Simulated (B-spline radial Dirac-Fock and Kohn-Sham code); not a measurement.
Auger decay of the 1s hole in No⁶⁺

System: the No⁶⁺ ion in the configuration [Rn] 5f10.

Method: one-electron (LDA, Dirac) transition rates at Dirac-Fock energies. Computed with an atomic code on a B-spline grid. Kinetic energies are configuration averages from the vacuum level; the two-hole energies are estimated from single-hole states. The rates lack the Breit term, which in heavy atoms raises K-L1L1 and K-L1L2.

| transition | kinetic energy (eV) | width (meV) | share (%) |
| --- | --- | --- | --- |
| K-L1L1 | 90248.4 | 290 | 11.4 |
| K-L1L2 | 91222.9 | 503 | 19.8 |
| K-L1L3 | 97690.5 | 191 | 7.5 |
| K-L2L3 | 98589.8 | 397 | 15.7 |
| K-L3L3 | 105043.0 | 107 | 4.2 |
| K-L1M1 | 112029.8 | 121 | 4.8 |
| K-L1M2 | 112451.2 | 120 | 4.7 |
| K-L2M1 | 112988.6 | 84.0 | 3.3 |
| K-L2M3 | 114972.4 | 87.6 | 3.5 |
| K-L3M2 | 119832.9 | 71.3 | 2.8 |

The listed channels hold 78 % of the non-radiative rate. Summed by principal shells, of 2.54 eV in all: KLL 59.6 %, KLM 26.0 %, KLN 7.1 %, KMM 2.7 %, KLO 1.9 %, KMN 1.5 %.
